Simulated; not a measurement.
Compare A (`C=C=[C](F)[SnH3]`) with its isomer B (`C[C]1=[C](F)[SnH2]1`).

Gas-phase electronic energies from the program, PBE0-D4/def2-TZVP geometries. CBS: MP2 limit from def2 TZ/QZ plus the TZ coupled-cluster correction, frozen cores. DFT in def2-TZVPP. B3LYP here is the variant with VWN-RPA as its local correlation; programs differ in this. def2 core potentials past Kr. For Sn outer-core shells are correlated without core-valence functions, which leaves a few kJ/mol of doubt a bond.

A:

```xyz
10

C    -1.3683    1.7913    0.4717
C    -0.8860    0.7733   -0.1802
C    -0.3354   -0.2541   -0.7552
F    -0.7996   -0.7211   -1.9419
Sn    1.3288   -1.3172    0.0713
H    -2.1657    1.6697    1.1990
H    -0.9973    2.7979    0.3020
H     0.8734   -2.9410    0.3183
H     1.7215   -0.5596    1.5431
H     2.6287   -1.2391   -1.0281
```

B:

Z-matrix (Å, degrees):
```
C
C 1 1.481
H 1 1.094 2 111.2
H 1 1.093 2 110.9 3 120.6
H 1 1.093 2 110.9 3 -120.6
C 2 1.323 1 138.7 3 -0.0
Sn 2 2.133 1 151.9 3 180.0
F 6 1.334 2 131.6 1 -0.0
H 7 1.702 2 121.0 1 78.8
H 7 1.702 2 121.0 1 -78.7
```

Problem. Which is lower in electronic energy at CCSD(T)/CBS, and by how much? (An estimate is asked.)

Solution. Computed: A, by 1.8 kcal/mol.

Problem. Give E(B) − E(A) in kcal/mol with ωB97M-V, CCSD(T)/def2-TZVPP, B2PLYP, HF/def2-TZVPP, MP2/def2-TZVPP, r2SCAN-D4, B3LYP-D4. (Estimate.)

Solution. Computed: ωB97M-V 4.7, CCSD(T)/def2-TZVPP 3.1, B2PLYP 4.4, HF/def2-TZVPP 11.3, MP2/def2-TZVPP -0.9, r2SCAN-D4 3.1, B3LYP-D4 6.9. The order is the other way round with MP2/def2-TZVPP.

Largest T1 diagnostic: 0.015.

In def2-TZVPP, CCSD(T) changes the Hartree–Fock value by −8.2 kcal/mol (the triples alone add −1.5 kcal/mol) and MP2 changes it by −12.2 kcal/mol.

Wall times of runs on species here (10 atoms): PBE0-D4/def2-TZVPP single point (2 runs), 1.9 to 3.2 s each; r2SCAN-D4/def2-TZVPP single point (2 runs), 1.6 to 5.5 s each; B3LYP-D4/def2-TZVPP single point (2 runs), 2.4 to 5 s each; wB97M-V/def2-TZVPP single point (2 runs), 4 to 13 s each; PBE0-D4/def2-TZVP relaxation (2 runs), 50 to 97 s each; CCSD(T)/def2-TZVPP single point (2 runs), 67 s to 4 min each. They ran on 4 threads of AMD EPYC 9R45 or Arm Neoverse V1. The hosts were shared, and the program was a development build.
